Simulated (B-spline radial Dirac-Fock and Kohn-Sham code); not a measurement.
Scattering functions of No²¹⁺

System: the No²¹⁺ ion, [Xe] 4f14 5d10 5f1 6s2.

Level of theory: configuration-average Dirac-Fock orbitals; a radial atomic solver. f₀ is the Fourier transform of the spherical electron density, S the Waller-Hartree incoherent function, and s = sin θ/λ. The electron scattering factor follows from the Mott-Bethe formula f_e = 0.023934 Å⁻¹·(Z − f₀)/s².

```
s (Å⁻¹)      f₀       S  f_e (Å)
      0  81.000   0.000        –
   0.05  80.737   0.249  203.567
    0.1  79.958   0.968   52.756
   0.15  78.696   2.079   24.789
    0.2  77.003   3.477   14.957
   0.25  74.943   5.051   10.361
    0.3  72.592   6.705    7.820
   0.35  70.029   8.374    6.247
    0.4  67.329  10.022    5.186
   0.45  64.564  11.638    4.425
    0.5  61.797  13.224    3.849
    0.6  56.449  16.329    3.028
    0.7  51.559  19.345    2.464
    0.8  47.240  22.235    2.048
    0.9  43.489  24.977    1.729
      1  40.240  27.577    1.478
    1.1  37.405  30.043    1.278
    1.2  34.896  32.366    1.115
    1.4  30.579  36.503    0.872
    1.6  26.913  39.958    0.702
    1.8  23.753  42.904    0.578
      2  21.070  45.530    0.484
    2.5  16.369  51.277    0.328
      3  13.784  56.177    0.235
    3.5  12.096  60.183    0.176
      4  10.607  63.279    0.137
      5   7.922  67.555    0.090
      6   6.116  70.464    0.064
```

f₀ starts at the number of electrons, 81, and has fallen to half at s ≈ 0.99 Å⁻¹. The sum of ⟨r²⟩ over the electrons is 14.34 bohr². For an ion f_e diverges as s goes to zero, because of the net charge.

Values without a named source are computed, but for edge energies of neutral atoms, which are taken from tables.
